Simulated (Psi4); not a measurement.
Cl₂MoO₂, singlet, geometry from GFN2-xTB (such geometries of metal compounds can be far from the true shape) (core potentials on Mo).

Input for Psi4:
```
memory 2 GB

molecule {
0 1
Mo    0.29721855   -0.05757770    0.10223692
O     1.45908310   -0.59701291   -0.91360925
O     0.72195343    0.17449871    1.66383990
Cl   -0.43859839    1.80592619   -0.66600613
Cl   -1.32207639   -1.46484520    0.06037107
}

set {
  basis def2-svpd
}

energy('pbe')
print_variables()
```

Task: What does this run give for the dipole moment, nuclear repulsion energy, number of basis functions, total energy?

Result: 
- dipole moment = 1.22 D
- nuclear repulsion energy = 339.8813 Eh
- number of basis functions = 134
- total energy = -1138.365678 Ha

Task: Roughly what does it cost on one core?

Result: about 14 core-seconds (a rough figure).
